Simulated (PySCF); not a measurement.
# Vertical ionisation of several complexes

Computed with PySCF 2.14.0, PBE0, def2-SVP on the ligands and scalar-relativistic core potentials on the metal (def2; Stuttgart 1997 for actinides; CRENBL for Ra), no spin-orbit coupling, vacuum. One electron is taken off at the relaxed geometry; the lower of the one or two spin states computed is given. Charges are Mulliken's.

```json
{"compound": "[No(CO)]2+", "state": "singlet", "point group": "C∞v", "M–first ligand (Å)": "2.644", "ionisation energy (eV)": "24.35", "−ε(HOMO) (eV)": "20.92", "state after": "doublet", "change of charge on M (e)": "0.55", "spin on M after (e)": "0.55"}
{"compound": "[Ra(H2O)4]2+", "state": "singlet", "point group": "S4", "M–first ligand (Å)": "2.753", "ionisation energy (eV)": "19.28", "−ε(HOMO) (eV)": "17.49", "state after": "doublet", "change of charge on M (e)": "0.10", "spin on M after (e)": "-0.02"}
{"compound": "[Hf(NCS)2]2+", "state": "singlet", "point group": "C2v", "M–first ligand (Å)": "1.895", "ionisation energy (eV)": "17.82", "−ε(HOMO) (eV)": "16.17", "state after": "doublet", "change of charge on M (e)": "0.19", "spin on M after (e)": "-0.22"}
{"compound": "[Pb(OCH3)2]2+", "state": "singlet", "point group": "C2", "M–first ligand (Å)": "2.218", "ionisation energy (eV)": "19.03", "−ε(HOMO) (eV)": "17.20", "state after": "doublet", "change of charge on M (e)": "0.22", "spin on M after (e)": "-0.01"}
{"compound": "[Hf(ox)]2+", "state": "singlet", "point group": "C2v", "M–first ligand (Å)": "1.836", "ionisation energy (eV)": "21.33", "−ε(HOMO) (eV)": "19.10", "state after": "doublet", "change of charge on M (e)": "0.29", "spin on M after (e)": "0.04"}
```

Question: What follows for compound [PbH2]2+, state singlet, point group D∞h, M–first ligand (Å) 1.741?

Answer: ionisation energy (eV): 26.85, −ε(HOMO) (eV): 24.02, state after: doublet, change of charge on M (e): 0.48, spin on M after (e): 0.25.

One start shape was tried for each compound. Distances are means of the shortest metal–ligand contacts. Small gap, closed shell not tested for a spin-broken solution: [Pb(OCH3)2]2+. Open shells may have lower solutions than those found. Unstable modes were found for [Ra(H2O)4]2+. Ligands: NCS thiocyanate bound by N, ox oxalate. Where the spin on M lies well between 0 and 1 the hole is shared, which such functionals overdo.

Run times: 18 timed runs behind this (inputs of 3 to 13 atoms) took 0.4 s to 3 min of wall time each (median 18 s), on 2 to 4 threads of various Arm Neoverse and Intel Xeon processors. The hosts were shared with other jobs, which can slow a run.
